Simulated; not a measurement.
The einsteinium ion Es17+, configuration [Xe] 4f14 5d10 5f2 6s1 6p1 (not the ground configuration).

Method: Dirac Kohn-Sham, exchange-only B88, spin-unpolarised, spherical densities, finite nucleus; open shells fill j = l - 1/2 first; Fermi nuclear charge, rms radius 5.85 fm (estimated from 0.836 A^(1/3) + 0.57 fm); computed with a radial shooting solver on a logarithmic mesh with Libxc functionals.

Energy parts (eV):
total: -921881.70
kinetic: 1179062.41
electron-nucleus: -2397137.90
Hartree: 310688.34
exchange: -14494.55

Orbitals (lengths in bohr, moments of r in powers of bohr; <r^-3> diverges for s and p1/2; r(max) is where P^2 peaks):
orbital  occ.  eigenvalue (eV)    r(max)  <r^-3>  small-component weight
1s1/2       2        -138948.6  0.007067       -                1.51e-01
2s1/2       2        -26986.43   0.04325       -                3.62e-02
2p1/2       2        -26140.34   0.03013       -                3.65e-02
2p3/2       4        -20590.43   0.04002   46290                2.98e-02
3s1/2       2        -7229.429    0.1226       -                1.26e-02
3p1/2       2        -6833.890    0.1129       -                1.26e-02
3p3/2       4        -5530.436    0.1323   11870                1.06e-02
3d3/2       4        -4905.298    0.1011    2127                1.05e-02
3d5/2       6        -4652.919    0.1062    1563                1.00e-02
4s1/2       2        -2171.389    0.2718       -                4.71e-03
4p1/2       2        -1987.312    0.2669       -                4.61e-03
4p3/2       4        -1633.934    0.3036    3273                3.86e-03
4d3/2       4        -1342.323    0.2902   560.5                3.64e-03
4d5/2       6        -1279.111    0.3004   399.6                3.47e-03
4f5/2       6        -895.4765    0.2508   103.4                3.13e-03
4f7/2       8        -877.9497    0.2551   95.82                3.06e-03
5s1/2       2        -754.1239    0.5514       -                1.67e-03
5p1/2       2        -677.4036    0.5620       -                1.57e-03
5p3/2       4        -582.4356    0.6323   887.1                1.31e-03
5d3/2       4        -467.2582    0.6642   136.4                1.13e-03
5d5/2       6        -452.0638    0.6847   96.91                1.08e-03
5f5/2       2        -316.8538    0.7576   19.43                7.98e-04
5f7/2       0        -313.6228    0.7678   18.02                7.82e-04
6s1/2       1        -345.9640     1.060       -                6.24e-04
6p1/2       1        -315.5041     1.107       -                5.79e-04
6p3/2       0        -286.0001     1.224   284.1                5.06e-04
6d3/2       0        -240.3808     1.346   43.67                4.36e-04
6d5/2       0        -235.4793     1.378   31.60                4.24e-04
7s1/2       0        -201.7445     1.831       -                3.15e-04

The highest occupied level is 6p1/2 at -315.50 eV. Summed over all electrons, <r^2> = 17.44 bohr^2, which gives a Langevin (diamagnetic) susceptibility term of -13.8 x 10^-6 cm^3/mol. The density falls to 0.001 e/bohr^3 at r = 2.11 bohr. The electron density at the nucleus is 1.121e+07 e/bohr^3.

Time and hardware: the run behind this needed 0.18 s on one thread (processor not recorded).
